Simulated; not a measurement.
Starting geometry of a relaxation: Zn(Et)(OH) (intended: SMILES C[CH2][Zn][OH]), positions of Zn1 and C3 exchanged.

```xyz
10

Zn    -0.9987    -0.2797    -1.0492
C      0.3554    -0.6655    -0.4662
C      1.0461     0.6467     0.8967
H      0.2617    -1.6218     0.0485
H      1.0632    -0.8088    -1.2785
H     -0.9467     0.6588    -1.5970
H     -1.7579    -0.1883    -0.2723
H     -1.3299    -1.0546    -1.7457
O      0.9046     1.3324     2.4868
H      1.4022     1.9808     2.9769
```
Charge 0, spin multiplicity 1.

### Question
What does the optimisation end at, by PBE0/def2-TZVP, restricted as run?

### Answer
After 91 energy evaluations the energy has fallen by 597.2 kcal/mol and it ends as a complex of C2H4OZn + H2 (closest contact H6···H10 2.2 Å). Against the start: No longer counted as bonds: Zn1–C2 (1.52 → 2.81 Å), Zn1–H6 (1.09 → 3.65 Å), Zn1–H7 (1.09 → 3.65 Å). Newly counted as bonds: Zn1–C3 (2.97 → 1.94 Å), C2–C3 (2.01 → 1.34 Å), C3–O9 (1.74 → 1.37 Å), H6–H7 (1.77 → 0.75 Å). The end point (Cs): minimum of the loosely bound pieces.

Final geometry:
```xyz
10

Zn    -0.1434    -0.2547    -1.5694
C      1.5977    -1.1657     0.4333
C      0.5387    -0.3712     0.2480
H      2.0519    -1.2967     1.4129
H      2.0373    -1.7063    -0.3962
H     -2.1585     2.2426     0.1690
H     -2.6187     1.6677     0.2993
H     -0.6272    -0.2120    -3.0296
O      0.0371     0.2801     1.3429
H     -0.7150     0.8162     1.0897
```

Another start of this set ends 63.2 kcal/mol lower at this level (the intended structure, SMILES C[CH2][Zn][OH]; C1). Distances between the pieces and their soft modes are only loosely converged. Bonds are judged by distance (1.2 times the sum of covalent radii, 1.32 for bridging hydrogen, 1.5 where pieces are held stiffly; atoms across a flat four-ring of two O, N, S or halogen bridges, and doubly bridged s-block atoms, are not joined).
